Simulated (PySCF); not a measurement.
# Removing the step error of a finite difference

System: C₂H₈FGaS (SMILES S.[CH3][Ga]([CH3])[F]), singlet, geometry from GFN2-xTB (such geometries of metal compounds can be far from the true shape), atoms displaced at random by about 0.08 Å a coordinate. Level: HF/STO-3G, gradient (PySCF). Sums are taken with unrounded values, so a last digit can differ.

Central differences of the energy along z of atom 12 gave a gradient component of 0.046376 Eh/bohr at step 0.05 and 0.048415 Eh/bohr at step 0.2 (atomic units).

Problem. Extrapolate to zero step.

Solution. The leading error of a symmetric difference goes as h², so A(h) = A0 + c h². Then c = (0.048415 - (0.046376))/(0.2² - 0.05²) = 0.0544 (atomic units) and A0 = 0.046376 - c × 0.05² = 0.046240 Eh/bohr. The analytic value from the same program and level is 0.046239 Eh/bohr: the smaller step missed it by 0.000137, the extrapolation by 0.000001.
